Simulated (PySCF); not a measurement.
## Polarisability and C₆ of Ac⁺ (actinium, charge +1)

[Rn] 7s2, closed-shell 1S. Computed with PySCF 2.14 in ANO-RCC-VDZP (8s7p5d3f1g, 84 functions), with the spin-free X2C one-electron Hamiltonian (Gaussian nucleus). Coupled (time-dependent) response in atomic units; α is the mean over directions. The basis has no added diffuse functions, which lowers α and C₆. A double-zeta set is small for polarisabilities.

```csv
method,mean α (bohr³),C₆ (like pair),S(−4)
PW91,102.0,1432,3780
```

S(−4) is the Cauchy moment in α(ω) = α(0) + S(−4) ω² + …

α(iu) at PW91:

```json
{"u (hartree)": "0", "α(iu) (bohr³)": "102.0"}
{"u (hartree)": "0.0500", "α(iu) (bohr³)": "93.44"}
{"u (hartree)": "0.100", "α(iu) (bohr³)": "75.14"}
{"u (hartree)": "0.200", "α(iu) (bohr³)": "44.32"}
{"u (hartree)": "0.300", "α(iu) (bohr³)": "28.51"}
{"u (hartree)": "0.500", "α(iu) (bohr³)": "15.75"}
{"u (hartree)": "0.750", "α(iu) (bohr³)": "9.818"}
{"u (hartree)": "1.00", "α(iu) (bohr³)": "6.923"}
{"u (hartree)": "1.50", "α(iu) (bohr³)": "4.079"}
{"u (hartree)": "2.00", "α(iu) (bohr³)": "2.730"}
{"u (hartree)": "3.00", "α(iu) (bohr³)": "1.501"}
{"u (hartree)": "5.00", "α(iu) (bohr³)": "0.6642"}
```

For an ion, C₆ is the dispersion term alone; charge-induced terms of lower order in 1/R come first.

Spin-orbit coupling, which splits the p, d and f shells strongly at this Z, is absent.
